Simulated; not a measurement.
The same molecule with X = O, Se, Te. PBE0-D4/def2-TZVP geometries, multiplicity 1. Each molecule was computed in one conformer, which needn't be the lowest.

Elements past krypton have def2 core potentials. Scalar relativity is left out up to krypton.

| X | molecule | mean X–Al bond length / Å | mean X–H bond length / Å | HOMO energy (PBE/def2-TZVPP) / eV | HOMO–LUMO gap (PBE0/def2-TZVPP) / eV | HOMO energy (PBE0/def2-TZVPP) / eV |
| --- | --- | --- | --- | --- | --- | --- |
| O | `[CH3][Al]([CH3])[OH]` | 1.705 | 0.955 | -6.33 | 7.72 | -7.63 |
| Se | `[CH3][Al]([CH3])[SeH]` | 2.330 | 1.469 | -5.97 | 6.52 | -7.08 |

**Question.** Give the row for X = Te, `[CH3][Al]([CH3])[TeH]`. (Estimate.)

**Answer.** The program gave:
| X | molecule | mean X–Al bond length / Å | mean X–H bond length / Å | HOMO energy (PBE/def2-TZVPP) / eV | HOMO–LUMO gap (PBE0/def2-TZVPP) / eV | HOMO energy (PBE0/def2-TZVPP) / eV |
| --- | --- | --- | --- | --- | --- | --- |
| Te | `[CH3][Al]([CH3])[TeH]` | 2.542 | 1.657 | -5.55 | 5.77 | -6.54 |

From O to Te the mean X–Al bond length rises at each step, by 0.837 Å in all; the mean X–H bond length rises at each step, by 0.702 Å in all; the HOMO energy (PBE/def2-TZVPP) rises at each step, by 0.78 eV in all; the HOMO–LUMO gap (PBE0/def2-TZVPP) falls at each step, by 1.95 eV in all; the HOMO energy (PBE0/def2-TZVPP) rises at each step, by 1.09 eV in all. Bonds lengthen as the atom grows down the group.

Spin–orbit coupling is left out; it splits and shifts lone-pair levels of the heavy atoms by tenths of an eV.

Positive LUMOs are unbound, so they and the gaps depend on the basis.

Wall times of runs on species here (11 atoms): PBE0-D4/def2-TZVPP single point (3 runs), 3 to 6.5 s each; PBE0-D4/def2-TZVP relaxation (3 runs), 19 s to 2.2 min each; PBE0-D4/def2-TZVP vibrational analysis (3 runs), 2.5 to 4.7 min each. They ran on 2 to 4 threads of Arm Neoverse V1 (where recorded). Some hosts were shared with other jobs. The program was a development build.
